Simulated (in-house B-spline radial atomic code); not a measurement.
# The sulfur ion S⁹⁺: [He] 2s2 2p3

Computed with a radial B-spline atomic code at the basis-set limit: non-relativistic r2SCAN0, spin-polarised, spherical fractional occupations, point nucleus.

Screening seen three ways: the hydrogenic charge with the same mean radius, Z_r = [3n² - l(l+1)]/(2<r>), the one with the same energy, Z_e = n√(-2ε), and Slater's rules. Values are occupation-weighted means over spin.

```json
{"shell": "1s", "electrons": "2", "ε (eV)": "-2744.4", "<r> (bohr)": "0.09688", "Z_r": "15.48", "Z_e": "14.20", "Slater": "15.70"}
{"shell": "2s", "electrons": "2", "ε (eV)": "-466.64", "<r> (bohr)": "0.4432", "Z_r": "13.54", "Z_e": "11.71", "Slater": "12.90"}
{"shell": "2p", "electrons": "3", "ε (eV)": "-430.87", "<r> (bohr)": "0.3892", "Z_r": "12.85", "Z_e": "11.25", "Slater": "12.90"}
```

The least bound orbital is 2p up at -430.9 eV, while the most diffuse is 2s down (<r> = 0.4475 bohr against 0.3892 bohr): energy order and size order differ.

The density falls to 0.001 bohr⁻³ at 1.301 bohr; Σ<r²> = 1.0402 bohr² gives, by the non-relativistic formula and without the paramagnetism of open shells, a Langevin diamagnetic susceptibility of -0.8239×10⁻⁶ cm³/mol.

Cost: the calculation behind this took 0.08 s of wall time on one thread (processor not recorded).
